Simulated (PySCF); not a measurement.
Al(H)(Me)2(PH3) (C2H10AlP), SMILES P.[CH3][AlH][CH3] (of its parts, which are bonded in the computed structure), neutral, multiplicity 1.

The structure is a stationary point at B3LYP-D3(BJ)/def2-SVP.

These are TDDFT-PBE/def2-SVPD run with PySCF values and carry that method's errors.

Vertical excitations. Gas-phase values at a fixed geometry. State labels are in the subgroup Cs.

### Question
List the lowest excited states. (Estimate from the structure and the level; the computed values follow.)

### Answer

```csv
state,symmetry,energy (eV),λ (nm),f,main pairs
S1,A",5.03,247,0.007,HOMO→LUMO 93 %
S2,A',5.08,244,0.007,"HOMO→LUMO+1 77 %, HOMO−1→LUMO 22 %"
S3,A",5.15,241,0.010,HOMO−1→LUMO+1 90 %
S4,A",5.24,237,0.010,HOMO→LUMO+2 96 %
S5,A',5.26,236,0.052,"HOMO−1→LUMO 61 %, HOMO→LUMO+1 21 %, HOMO−1→LUMO+2 17 %"
S6,A',5.39,230,0.019,"HOMO−1→LUMO+2 82 %, HOMO−1→LUMO 16 %"
S7,A",5.94,209,0.006,HOMO→LUMO+3 100 %
S8,A',6.08,204,0.002,HOMO−1→LUMO+3 97 %
S9,A',6.48,191,0.027,"HOMO−2→LUMO 71 %, HOMO−2→LUMO+2 23 %"
S10,A",6.53,190,0.017,HOMO−2→LUMO+1 93 %
T1,A',4.93,252,0,"HOMO→LUMO+1 78 %, HOMO−1→LUMO 21 %"
T2,A",4.95,251,0,HOMO→LUMO 94 %
T3,A',4.98,249,0,"HOMO−1→LUMO 75 %, HOMO→LUMO+1 21 %"
T4,A",5.08,244,0,HOMO−1→LUMO+1 93 %
```
Triplets are in the Tamm–Dancoff approximation, which puts them higher than full response would, so one can lie above its singlet here.
